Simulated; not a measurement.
Excited configurations of the plutonium ion Pu40+: one electron is placed in a higher orbital outside [Kr] 4d10 4f7. The ground configuration is [Kr] 4d10 4f8. All-electron calculation, scalar-relativistic Kohn-Sham, PBE, spin-polarised, spherical densities, point nucleus; open shells are filled with parallel spins first (spin-orbit coupling, left out, can overturn this in heavy ions). Program: a radial shooting solver on a logarithmic mesh with Libxc functionals. Excitation = E - E(ground); binding = E(ion) - E, where the ion is the core of charge +41; n* = 41/sqrt(2 binding) in atomic units. These energies are relativistic, and a one-electron ion of charge +41 with no core already has n* below n in this formula (scalar-relativistic equation, point nucleus: 5s 4.961, 5p 4.977, 5d 4.989, 5f 4.994, 6s 5.960, 6p 5.976, 6d 5.988, 6f 5.993, 7s 6.959, 7p 6.975, 7d 6.987).

outer orbital  excitation (eV)  binding (eV)     n*  eigenvalue (eV)
5s                      286.39        1563.2  3.825          -1543.9
5p                      442.90        1406.7  4.032          -1388.8
5d                      599.73        1249.9  4.278          -1232.5
5f                      752.16        1097.4  4.565          -1079.9
6s                      872.80        976.81  4.839          -966.69
6p                      951.71        897.90  5.047          -888.54
6d                      1033.2        816.36  5.293          -807.31
6f                      1112.3        737.28  5.570          -728.20
7s                      1178.7        670.92  5.839          -663.79
7p                      1224.6        625.01  6.049          -618.30
7d                      1272.8        576.84  6.297          -570.48

The Delta-SCF ionisation energy is 1849.6 eV (NIST Atomic Spectra Database: 1820 eV, theoretical). Self-interaction in the functional shifts the binding energies and quantum defects, so they are the method's values and not measured ones. Open shells are spherical and high-spin; term and fine-structure splittings are not resolved. Spin-orbit splitting is averaged out at the scalar-relativistic level.

Cost: 13 timed runs behind this took 0.22 to 0.26 s of wall time each (median 0.23 s), on one thread (processor not recorded).
